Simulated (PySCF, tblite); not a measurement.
Parent: `[CH2:1]=[CH:2]/[P:3]=[CH:4]/[CH3:5]` with C1–C2–P3–C4 180°, C4H7P.

Computed geometry: GFN2-xTB, gas phase. One conformer each, not checked by frequencies here.

```json
{"coordinate of the parent": "C1=C2", "value": "1.327 Å"}
{"coordinate of the parent": "C2–P3", "value": "1.811 Å"}
{"coordinate of the parent": "P3=C4", "value": "1.678 Å"}
{"coordinate of the parent": "C4–C5", "value": "1.488 Å"}
{"coordinate of the parent": "C1–C2–P3", "value": "122.3°"}
{"coordinate of the parent": "C2–P3–C4", "value": "99.8°"}
{"coordinate of the parent": "P3–C4–C5", "value": "123.5°"}
```

**Question.** How does the shared frame change in `[CH2:1]=[C:2]([CH3:3])/[P:4]=[CH:5]/[CH3:6]` with C1–C2–P4–C5 180°, C5H9P? Atoms pair as C1 = C1, C2 = C2, P3 = P4, C4 = C5, C5 = C6 (parent first).

**Answer.** 
| parent | relative | value in the relative | change |
| --- | --- | --- | --- |
| C1=C2 | C1=C2 | 1.332 Å | +0.005 |
| C2–P3 | C2–P4 | 1.831 Å | +0.020 |
| P3=C4 | P4=C5 | 1.676 Å | -0.002 |
| C4–C5 | C5–C6 | 1.490 Å | +0.002 |
| C1–C2–P3 | C1–C2–P4 | 115.8° | -6.5 |
| C2–P3–C4 | C2–P4–C5 | 104.1° | +4.3 |
| P3–C4–C5 | P4–C5–C6 | 121.9° | -1.6 |

Of the parent's bonds, C2–P3 changes most (+0.020 Å). Bonds of the relative outside the shared frame: C2–C3 1.496 Å. Point group Cs → Cs.

**Question.** How does the shared frame change in `[CH3:1]/[CH:2]=[P:3]/[c:4]1[cH:5][cH:6][o:7][cH:8]1` with C2–P3–C4–C5 32°, C6H7OP? Atoms pair as P3 = P3, C4 = C2, C5 = C1 (parent first).

**Answer.** 
```json
{"parent": "P3=C4", "relative": "P3=C2", "value in the relative": "1.676 Å", "change": "-0.002"}
{"parent": "C4–C5", "relative": "C2–C1", "value in the relative": "1.489 Å", "change": "+0.001"}
{"parent": "P3–C4–C5", "relative": "P3–C2–C1", "value in the relative": "122.8°", "change": "-0.7"}
```

No shared bond changes by more than 0.004 Å. Bonds of the relative outside the shared frame: P3–C4 1.811, C4–C5 1.427, C5–C6 1.357, C6–O7 1.345, O7–C8 1.340, C4–C8 1.369 Å. Point group Cs → C1.

**Question.** How does the shared frame change in `[CH2:1]=[CH:2]/[P:3]=[CH:4]/[F:5]` with C1–C2–P3–C4 180°, C3H4FP? Atoms pair as C1 = C1, C2 = C2, P3 = P3, C4 = C4 (parent first).

**Answer.** 
| parent | relative | value in the relative | change |
| --- | --- | --- | --- |
| C1=C2 | C1=C2 | 1.327 Å | 0.000 |
| C2–P3 | C2–P3 | 1.809 Å | -0.002 |
| P3=C4 | P3=C4 | 1.676 Å | -0.002 |
| C1–C2–P3 | C1–C2–P3 | 122.0° | -0.3 |
| C2–P3–C4 | C2–P3–C4 | 97.4° | -2.4 |

No shared bond changes by more than 0.004 Å. Bonds of the relative outside the shared frame: C4–F5 1.342 Å. Point group Cs → Cs.

**Question.** How does the shared frame change in `[CH3:1]/[CH:2]=[P:3]/[CH2:4][C:5]([F:6])([F:7])[F:8]` with C2–P3–C4–C5 86°, C4H6F3P? Atoms pair as C1 = C5, C2 = C4, P3 = P3, C4 = C2, C5 = C1 (parent first).

**Answer.** 
```json
{"parent": "C1=C2", "relative": "C5–C4", "value in the relative": "1.506 Å", "change": "+0.179"}
{"parent": "C2–P3", "relative": "C4–P3", "value in the relative": "1.892 Å", "change": "+0.081"}
{"parent": "P3=C4", "relative": "P3=C2", "value in the relative": "1.672 Å", "change": "-0.006"}
{"parent": "C4–C5", "relative": "C2–C1", "value in the relative": "1.487 Å", "change": "-0.001"}
{"parent": "C1–C2–P3", "relative": "C5–C4–P3", "value in the relative": "109.3°", "change": "-13.0"}
{"parent": "C2–P3–C4", "relative": "C4–P3–C2", "value in the relative": "99.7°", "change": "-0.1"}
{"parent": "P3–C4–C5", "relative": "P3–C2–C1", "value in the relative": "122.6°", "change": "-0.9"}
```

Of the parent's bonds, C1–C2 changes most (+0.179 Å). Bonds of the relative outside the shared frame: C5–F6 1.341, C5–F7 1.343, C5–F8 1.345 Å. Point group Cs → C1.

Run times: 4 of the runs behind this (inputs of 9 to 15 atoms) took 0.39 to 72 s of wall time each, on one thread of various Arm Neoverse and Intel Xeon processors (where recorded). Some hosts were shared with other jobs.
